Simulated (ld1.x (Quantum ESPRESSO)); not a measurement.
Am (Z = 95): excitation energies, all-electron against TM

Am (Z = 95), norm-conserving Troullier–Martins (Kleinman–Bylander form), made with ld1.x (Quantum ESPRESSO) 7.5 (LDA (PZ), fully relativistic). Core [Xe] 4f14 5d10 5f6, reference 6s2 6p6 6d1 7s1.75 7p0.25. Waves: 6p (bound): rc 2.75 bohr; 6d (bound): rc 2.25 bohr; 6s (bound): rc 1.90 bohr. Local part: the s channel. Core correction: Bessel-smoothed model core inside 1.55 bohr.

Open shells are filled in proportion to 2j + 1 (rel_dist='average').

Occupied shells without a wave of their own: 7p, 7s. They enter only through the test configuration that unscreens the potential, and ld1.x also counts them in the model core charge.

Energies are relative to the spin-unpolarised reference configuration 6s2 6p6 6d1 7s1.75 7p0.25; without spin polarisation the order of configurations can differ from experiment.

ld1.x takes every shell without a wave as core, so the model core holds the 7p, 7s electrons as well and exchange and correlation see them twice. This cancels in the reference configuration, but the file is broken for other ones, and its errors say nothing about a proper core correction.

```json
{"valence configuration": "6s2 6p6 6d1 7s2 7p0", "charge": "0", "ΔE all-electron (eV)": "-0.847", "error AE − PS (meV)": "+126"}
{"valence configuration": "6s2 6p6 6d1 7s1 7p0", "charge": "+1", "ΔE all-electron (eV)": "6.432", "error AE − PS (meV)": "-671"}
{"valence configuration": "6s2 6p6 6d1 7s0 7p0", "charge": "+2", "ΔE all-electron (eV)": "19.385", "error AE − PS (meV)": "-2151"}
{"valence configuration": "6s2 6p6 6d0 7s0 7p0", "charge": "+3", "ΔE all-electron (eV)": "38.256", "error AE − PS (meV)": "-3340"}
{"valence configuration": "6s2 6p6 6d1 7s1.5 7p0", "charge": "+0.5", "ΔE all-electron (eV)": "2.117", "error AE − PS (meV)": "-203"}
{"valence configuration": "6s2 6p6 6d0 7s2 7p1", "charge": "0", "ΔE all-electron (eV)": "0.607", "error AE − PS (meV)": "+181"}
{"valence configuration": "6s1 6p6 6d1 7s2 7p0", "charge": "+1", "ΔE all-electron (eV)": "58.393", "error AE − PS (meV)": "-255"}
```

Levels in the configuration 6s1 6p6 6d1 7s2 7p0:

```
   level  all-electron (eV)  pseudo (eV)
6s j=1/2            -64.871      -65.665
6p j=1/2            -44.562      -45.294
6p j=3/2            -32.796      -33.361
6d j=3/2            -10.684      -10.881
6d j=5/2             -9.834      -10.010
7s j=1/2            -11.251      -12.436
```

These tests converged, but a pseudo level misses the all-electron one widely, so the file describes the atom poorly there or has found another state: 6s2 6p6 6d0 7s0 7p0: empty 7s by 2.8 eV.

Note: ghost state, extra bound levels that the all-electron valence spectrum of the same l lacks: p1/2 at -485.1 eV. A true bound ghost makes a file unfit for plane-wave use. The potential misses its own reference levels by up to 0.6 eV.

The run behind this took 4.5 s on one thread (processor not recorded).
